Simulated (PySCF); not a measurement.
Substituent chemical shifts

Parent skeleton `[CH2:1]1[CH2:2][O:3][SiH2:4][CH2:5]1`; one hydrogen on atom 1 is replaced by X. Hydrogens on one atom are averaged.

- σ from GIAO-PBE0/pcSseg-1
- geometry: PBE0-D3(BJ)/def2-SVP
- program: PySCF 2.14
- a single conformation, non-relativistic Hamiltonian, gas phase, averaged over atoms made equivalent by symmetry, fast rotation or ring inversion

Shifts are taken against calculated references (same method and geometry level): TMS for $^{13}$C (σref 184.41) and $^{29}$Si (σref 351.99) and $^{1}$H (σref 31.27); $^{17}$O (σref 334.56) vs H2O.

Parent (X = H): C1 29.2, C2 70.2, O3 35.2, Si4 5.8, C5 9.3, H(C1) 1.75, H(C2) 3.86, H(Si4) 4.94, H(C5) 0.91 ppm. Effects are Δδ = δ(X) − δ(H), positive for deshielding.

Problem. Order these by the shift of C1, most shielded first.
A. X = BF2
B. X = OCOCH3
C. X = OC2H5
D. X = SH

Solution. A (-3.4 ppm), D (+15.6 ppm), B (+46.1 ppm), C (+51.5 ppm).

Problem. Order these by the shift of O3, most shielded first.
A. X = OCOCH3
B. X = BF2
C. X = OC2H5

Solution. A (-15.8 ppm), C (-12.5 ppm), B (+4.2 ppm).

Experimental scales use liquid or dissolved standards, which lie at an offset from isolated H2O (liquid H2O: subtract about 36 ppm).

Cost: 5 timed runs behind this (PBE0/pcSseg-1 NMR shielding; inputs of 13 to 20 atoms) took 12 to 72 s of wall time each (median 40 s), on one thread of various Arm Neoverse processors (where recorded). Some hosts were shared with other jobs.
